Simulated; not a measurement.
Coupled-cluster diagnostics for AlB5.

Geometry of the singlet (PBE0-D4/def2-SVP):

```tsv
atom	x (Å)	y (Å)	z (Å)
B1	-0.344	1.155	-1.725
B2	-1.083	-1.292	1.249
B3	0.970	0.966	-0.941
B4	0.412	-0.927	1.326
B5	1.142	-0.107	0.199
Al6	-1.097	0.205	-0.107
```

Correlated methods freeze 10 core orbitals. The geometry of the singlet was relaxed on an unsound state (restricted singlet, unstable towards broken spin symmetry at other levels and untested here). Another isomer (singlet) lies 1.93 eV lower at PBE0-D4/def2-TZVP; other spin states weren't run for this one.

**Question.** Estimate the CCSD(T) correlation energy, the shares of MP2 and (T), T1 and the reference's ⟨S²⟩ for: charge 0, singlet, own geometry in def2-TZVPP; and the rough time on 4 threads of Arm Neoverse N1 on a shared host.

**Answer.** 
```tsv
state	basis	correlation (eV)	MP2 share (%)	(T) share (%)	T1	⟨S²⟩ (pure)	wall time	remarks
charge 0, singlet, own geometry	def2-TZVPP	-16.702	87.2	8.9	0.055	0.00 (0.00)	2.1 min	large T1 (0.055), restricted SCF unstable
```
Customary marks for T1 are 0.02 (closed shells), 0.045 (open shells) and about 0.05 (3d metals). T1 exceeds 0.02 in 1 of 1 rows and 0.045 in 1; the higher it lies, the less the single-reference result can be trusted.
